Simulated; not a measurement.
Values are calculated unless marked as measured or tabulated.
Species: Rf I. Configuration: [Rn] 5f14 6d2 7s2. Code: a radial shooting solver on a logarithmic mesh with Libxc functionals. Model: Dirac Kohn-Sham, revPBE, spin-unpolarised, spherical densities, finite nucleus; open shells are shared between the two j in proportion to 2j + 1; Fermi nuclear charge, rms radius 5.95 fm (estimated from 0.836 A^(1/3) + 0.57 fm). Some entries of the table are withheld. Estimate them.

| orbital | occ. | eigenvalue (Ry) | <r^2> (bohr^2) | <1/r> (bohr^-1) |
|---|---|---|---|---|
| 1s1/2 | 2 | -11548.40 | 0.0001814 | 155.8 |
| 2s1/2 | 2 | -2265.636 | 0.002613 | 40.68 |
| 2p1/2 | 2 | -2198.692 | 0.001736 | 40.87 |
| 2p3/2 | 4 | -1670.141 | 0.002888 | 26.31 |
| 3s1/2 | 2 | -593.4363 | 0.01705 | 14.53 |
| 3p1/2 | 2 | -561.6899 | 0.01506 | 14.48 |
| 3p3/2 | 4 | -436.0817 | 0.02105 | 10.61 |
| 3d3/2 | 4 | -386.3254 | (1) | (2) |
| 3d5/2 | 6 | -362.9921 | (3) | (4) |
| 4s1/2 | 2 | -161.6588 | 0.07726 | 6.223 |
| 4p1/2 | 2 | -146.5940 | 0.07571 | 6.125 |
| 4p3/2 | 4 | -111.9025 | 0.1007 | 4.803 |
| 4d3/2 | 4 | -88.26643 | 0.09710 | 4.632 |
| 4d5/2 | 6 | -82.26326 | 0.1045 | 4.397 |
| 4f5/2 | 6 | -51.12811 | (5) | 4.168 |
| 4f7/2 | 8 | -49.42240 | (6) | 4.080 |
| 5s1/2 | 2 | -38.23440 | 0.3098 | 2.844 |
| 5p1/2 | 2 | -31.83140 | 0.3268 | 2.735 |
| 5p3/2 | 4 | -22.54389 | 0.4350 | 2.222 |
| 5d3/2 | 4 | -13.19662 | 0.5146 | 2.006 |
| 5d5/2 | 6 | -11.83997 | 0.5576 | 1.909 |
| 6s1/2 | 2 | -5.62423 | 1.465 | 1.191 |
| 6p1/2 | 2 | -3.63107 | 1.790 | 1.067 |
| 6p3/2 | 4 | -2.13242 | 2.681 | 0.8407 |
| 5f5/2 | 6 | -1.38195 | 1.041 | 1.427 |
| 5f7/2 | 8 | -1.16283 | 1.116 | 1.383 |
| 7s1/2 | 2 | -0.42594 | 12.31 | 0.3829 |
| 6d3/2 | 0.8 | -0.19669 | (7) | 0.4977 |
| 7p1/2 | 0 | -0.14540 | 23.95 | 0.2789 |
| 6d5/2 | 1.2 | -0.13251 | (8) | 0.4442 |
| 7p3/2 | 0 | -0.07331 | 42.70 | 0.2088 |

Answer. 
(1) 3d3/2 <r^2> (bohr^2): 0.01555
(2) 3d3/2 <1/r> (bohr^-1): 10.51
(3) 3d5/2 <r^2> (bohr^2): 0.01710
(4) 3d5/2 <1/r> (bohr^-1): 9.848
(5) 4f5/2 <r^2> (bohr^2): 0.09257
(6) 4f7/2 <r^2> (bohr^2): 0.09592
(7) 6d3/2 <r^2> (bohr^2): 8.730
(8) 6d5/2 <r^2> (bohr^2): 11.34

Timing: the run behind this took 0.34 s on one thread (processor not recorded).
